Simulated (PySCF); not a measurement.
Intended: C₈H₁₂, charge +1, doublet, at a GFN2-xTB geometry (a state made from the parent by changing its charge; the spin is typed, not shown lowest), B3LYP/STO-3G (PySCF).

PySCF was given this input:
```python
from pyscf import gto, scf, dft

mol = gto.M(
    atom='''
C    -0.650118   -1.719502   -0.138704
C     0.699814   -1.664786   -0.132598
C     1.518393   -0.527560   -0.587468
C     1.514462    0.524312    0.600382
C     0.702224    1.663284    0.138568
C    -0.647591    1.720892    0.133179
C    -1.559162    0.611013    0.489579
C    -1.556242   -0.607677   -0.502844
H    -1.121948   -2.637151    0.186420
H     1.246164   -2.484115    0.318688
H     1.119944   -0.066997   -1.491422
H     2.547913   -0.827088   -0.771930
H     2.543012    0.821636    0.793606
H     1.107344    0.064612    1.500906
H     1.254151    2.481437   -0.308042
H    -1.114669    2.639546   -0.195943
H    -1.284614    0.218563    1.472581
H    -2.579019    0.987743    0.536796
H    -1.272493   -0.215824   -1.483469
H    -2.576464   -0.982222   -0.558747
''',
    basis='sto-3g',
    charge=1,
    spin=1,
    verbose=5,
)

mf = dft.UKS(mol)
mf.xc = 'bl3yp'
mf.kernel()
```

It wrote (shortened):

```
                                0.6834831         0.39951283
                                0.2222899         0.70011547
[INPUT] 1    0    [3    /1   ]  2.9412494         0.15591627
                                0.6834831         0.60768372
                                0.2222899         0.39195739

nuclear repulsion = 369.095234219856
number of shells = 36
number of NR pGTOs = 156
number of NR cGTOs = 52
basis = sto-3g
ecp = {}

******** <class 'pyscf.dft.uks.UKS'> ********
method = UKS
initial guess = minao
damping factor = 0
level_shift factor = 0
DIIS = <class 'pyscf.scf.diis.CDIIS'>
diis_start_cycle = 1
diis_space = 8
diis_damp = 0
SCF conv_tol = 1e-09
SCF conv_tol_grad = None
SCF max_cycles = 50
direct_scf = True
direct_scf_tol = 1e-13
number electrons alpha = 30  beta = 29
XC library pyscf.dft.libxc version 7.1.2
    S. Lehtola, C. Steigemann, M. J. T. Oliveira, and M. A. L. Marques,  SoftwareX 7, 1–5 (2018)
XC functionals = bl3yp
Traceback (most recent call last):
  File "input.py", line 34, in <module>
  File "<string>", line 2, in kernel
  File "site-packages/pyscf/scf/hf.py", line 2089, in scf
  File "site-packages/pyscf/dft/uks.py", line 184, in dump_flags
  File "site-packages/pyscf/dft/rks.py", line 367, in dump_flags
  File "site-packages/pyscf/dft/libxc.py", line 301, in xc_reference
  File "site-packages/pyscf/dft/libxc.py", line 1435, in _get_xc
  File "site-packages/pyscf/dft/libxc.py", line 1426, in _get_system_xc
  File "site-packages/pyscf/dft/libxc.py", line 1279, in __init__
  File "site-packages/pyscf/dft/libxc.py", line 686, in parse_xc
  File "site-packages/pyscf/dft/libxc.py", line 637, in parse_token
KeyError: "LibXCFunctional: name 'BL3YP' not found."
```

### Question
What went wrong, and how is it mended?

### Answer
The functional is misspelt as bl3yp. The program stops before any SCF cycle: `KeyError: "LibXCFunctional: name 'BL3YP' not found."`. Mend: type b3lyp.
```diff
 mf = dft.UKS(mol)
-mf.xc = 'bl3yp'
+mf.xc = 'b3lyp'
 mf.kernel()
```
The mended run converges to -308.00352 Eh.
